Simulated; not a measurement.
Program: an electronic-structure code.

Input:

```yaml
crystal:
  periodic: [false, false, false]
  atoms:
    - { symbol: Ge, position_ang: [-0.122641, 0.178404, -0.158243] }
    - { symbol: F, position_ang: [-0.296059, 0.158682, 1.586614] }
    - { symbol: H, position_ang: [1.344002, 0.134884, -0.605222] }
    - { symbol: F, position_ang: [-0.817824, 1.715852, -0.61878] }
    - { symbol: Cl, position_ang: [-1.421243, -1.347542, -0.981055] }
    - { symbol: S, position_ang: [1.419401, -2.698204, 1.244366] }
    - { symbol: H, position_ang: [0.254009, -3.231768, 0.781846] }
    - { symbol: H, position_ang: [0.027359, 0.278404, -0.158243] }
basis:
  gaussian: { orbitals: def2-SVP }
hamiltonian:
  xc: blyp
  dispersion: d4
neb:
  order_check: false
  images: 5
  f_tol: 0.05
  max_iterations: 8
  final_atoms:
    - { symbol: Ge, position_ang: [0.03454737, -0.58138442, -0.37694829] }
    - { symbol: F, position_ang: [1.07976711, 0.22312095, 2.25766078] }
    - { symbol: H, position_ang: [1.18075291, 0.43104238, -0.545881] }
    - { symbol: F, position_ang: [-1.36941056, 0.12457403, 0.40082972] }
    - { symbol: Cl, position_ang: [-0.70506431, -1.22702605, -2.32483164] }
    - { symbol: S, position_ang: [0.64808567, -2.41410829, 0.81949365] }
    - { symbol: H, position_ang: [-0.63489525, -2.87913016, 0.87622736] }
    - { symbol: H, position_ang: [0.87811806, -0.70508745, 2.30084942] }
  initial_path: idpp
```

Run as:

```bash
$ dft run input.yaml --threads 4 --pin off --max-ram 5120MiB --backend cpu --events-out ev --progress --plain --runs-dir out
```

Problem. What happens when this is run, and what is wrong with the input?

Solution. The last atom was typed 0.18 Å from the first. The program accepted the input, but its numbers aren't properties of this system. It did not converge within its limit.

```
WARN: NEB end point (image 0): max|allowed force component| = 7.610e3 eV/Å (the criterion of neb.relax_end_points is 1.000e-2). That is over neb.f_tol: it is no minimum, so the barrier can be far off. Relax it first
NEB end point (image 6): max|allowed force component| = 1.965e-2 eV/Å (the criterion of neb.relax_end_points is 1.000e-2)
NEB iter   1: max|band force component| = 1.504e2 eV/Å  barrier→ = 0.0000 eV  barrier← = 868.4804 eV  Δτ_max = 0.2000 Å  (694 SCF iters)
NEB iter   2: max|band force component| = 1.612e1 eV/Å  barrier→ = 0.0000 eV  barrier← = 868.4804 eV  Δτ_max = 0.2000 Å  (200 SCF iters)
NEB iter   3: max|band force component| = 1.577e1 eV/Å  barrier→ = 0.0000 eV  barrier← = 868.4804 eV  Δτ_max = 0.2000 Å  (187 SCF iters)
NEB iter   4: max|band force component| = 5.624e0 eV/Å  barrier→ = 0.0000 eV  barrier← = 868.4804 eV  Δτ_max = 0.2000 Å  (181 SCF iters)
NEB iter   5: max|band force component| = 2.934e0 eV/Å  barrier→ = 0.0000 eV  barrier← = 868.4804 eV  Δτ_max = 0.1987 Å  (168 SCF iters)
NEB iter   6: max|band force component| = 1.263e0 eV/Å  barrier→ = 0.0000 eV  barrier← = 868.4804 eV  Δτ_max = 0.1985 Å  (169 SCF iters)
NEB iter   7: max|band force component| = 8.928e-1 eV/Å  barrier→ = 0.0000 eV  barrier← = 868.4804 eV  Δτ_max = 0.1909 Å  (164 SCF iters)
NEB iter   8: max|band force component| = 9.162e-1 eV/Å  barrier→ = 0.0000 eV  barrier← = 868.4804 eV  Δτ_max = 0.0976 Å  (163 SCF iters)
Error: NEB band did not converge after 8 iterations: max|band force component| = 9.16e-1 eV/Å (threshold 5.0e-2); raise `neb.max_iterations` in a new run, which can start from the last band evaluated (`neb.initial_path`, with `crystal.atoms` and `neb.final_atoms` set to its first and last images), …
```

Run time: the BLYP-D4/def2-SVP path search behind this (8 atoms in its input) lasted 62 s of wall time on 4 threads of Arm Neoverse V1, with a peak memory of 0.24 GiB. The host was shared, and the program was a development build.
